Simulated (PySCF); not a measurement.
A species of formula C5H5NSi has this rotational fingerprint, computed with PBE0-D3(BJ)/def2-SVP geometry optimisation, gas phase (PySCF):

- Rotational constants: A = 6588, B = 1103, C = 1056 MHz
- Dipole components: |μa| = 2.42 D, |μb| = 1.05 D, |μc| = 1.14 D
- Inertial defect: -56.11 u·Å²
- κ: -0.98

Problem. Which candidate fits, each taken in the one conformer that was computed?
A. `N#CC=C=C=C[SiH3]`
B. `C#C[C@@H]1C[Si@H]1C#N`
C. `C1=C[SiH2]C(C#N)=C1`
D. `[CH:1]#[C:2][SiH:3]([C:4]#[CH:5])[N:6]=[CH2:7]` with C2–Si3–N6–C7 1°

Solution. B. It is C#C[C@@H]1C[Si@H]1C#N, a near-prolate asymmetric top, point group C1. The candidates at the same level (rigid rotor, commonest isotopes):

| SMILES | A (MHz) | B (MHz) | C (MHz) | μa (D) | μb (D) | μc (D) | Δ (u·Å²) | point group | rotor |
| --- | --- | --- | --- | --- | --- | --- | --- | --- | --- |
| C#C[C@@H]1C[Si@H]1C#N | 6588 | 1103 | 1056 | 2.42 | 1.05 | 1.14 | -56.11 | C1 | near-prolate asymmetric top |
| N#CC=C=C=C[SiH3] | 5574 | 786.2 | 694.7 | 3.27 | 2.83 | 0.00 | -5.93 | near Cs | near-prolate asymmetric top |
| N#CC1=CC=C[SiH2]1 | 4849 | 1649 | 1249 | 4.65 | 0.68 | 0.00 | -6.00 | Cs | asymmetric top |
| C#C[SiH](C#C)N=C | 2508 | 1842 | 1205 | 1.03 | 0.87 | 1.23 | -56.38 | C1 | asymmetric top |

`C#C[SiH](C#C)N=C` has B 67 % too high; `N#CC=C=C=C[SiH3]` has C 34 % too low; `N#CC1=CC=C[SiH2]1` has B 49 % too high. No structure here is proved a minimum.

Run times: 4 timed runs behind this (PBE0-D3(BJ)/def2-SVP geometry optimisation; inputs of 12 atoms) took 43 to 74 s of wall time each, on one thread of various Arm Neoverse processors. The hosts were shared with other jobs.
